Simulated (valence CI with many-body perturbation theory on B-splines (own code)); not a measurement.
**Missing levels of Ra56+**

Method: valence CI with perturbative core correlation (CI+MBPT): four valence electrons over a frozen Dirac-Fock core [Ar] 3d10, a basis of 11 s, 11 p, 9 d, 7 f, 5 g, 2 h, 1 i functions for each j, with the one-electron correlation potential Σ1, the two-electron term Σ2, the three-electron term Σ3, Breit, model QED; selected CI, second order for the rest (own B-spline code, finite nucleus).

The last digits are not significant, and no measured levels were compared; by estimate large intervals hold to a few tenths of a per cent, small ones and those within an open d or f shell to about a per cent.

```tsv
Level	E (Ry)
(4s^2 4p1/2^2) J=0	0.000
(4s^2 4p1/2 4p3/2) J=1	17.552
(4s^2 4p1/2 4p3/2) J=2	17.952
(4s 4p1/2^2 4p3/2) J=2	27.448
(4s 4p1/2^2 4p3/2) J=1	28.818
(4s^2 4p1/2 4d3/2) J=2	32.491
(4s^2 4p1/2 4d3/2) J=1	34.282
(4s^2 4p3/2^2) J=2	35.813
(4s^2 4p3/2^2) J=0	36.679
(4s^2 4p1/2 4d5/2) J=2	?
(4s^2 4p1/2 4d5/2) J=3	?
(4s 4p1/2^2 4d3/2) J=1	?
(4s 4p1/2^2 4d3/2) J=2	?
(4s 4p1/2 4p3/2^2) J=2 [a]	44.620
(4s 4p1/2 4p3/2^2) J=3	?
(4s 4p1/2 4p3/2^2) J=0	46.005
(4s 4p1/2 4p3/2^2) J=1 [a]	46.727
(4s 4p1/2 4p3/2^2) J=2 [b]	46.867
(4s 4p1/2^2 4d5/2) J=3	46.886
(4s 4p1/2 4p3/2^2) J=1 [b]	?
```

Levels are named by their leading jj configuration (3d3/2^4 stands for four electrons in 3d with j = 3/2), which in mixed levels can hold well under half, so a name can repeat and another be missing. Letters in brackets count levels of one name in rising energy.

The levels stand in rising order. What does the calculation give for the missing energies?

(4s^2 4p1/2 4d5/2) J=2 37.122; (4s^2 4p1/2 4d5/2) J=3 37.210; (4s 4p1/2^2 4d3/2) J=1 42.502; (4s 4p1/2^2 4d3/2) J=2 42.868; (4s 4p1/2 4p3/2^2) J=3 45.467; (4s 4p1/2 4p3/2^2) J=1 [b] 47.004.

Run time: the run behind this needed 6.2 min of wall time on one thread of Intel Xeon Platinum 8259CL (Skylake/Cascade Lake). The host was shared with other jobs, which can slow a run.
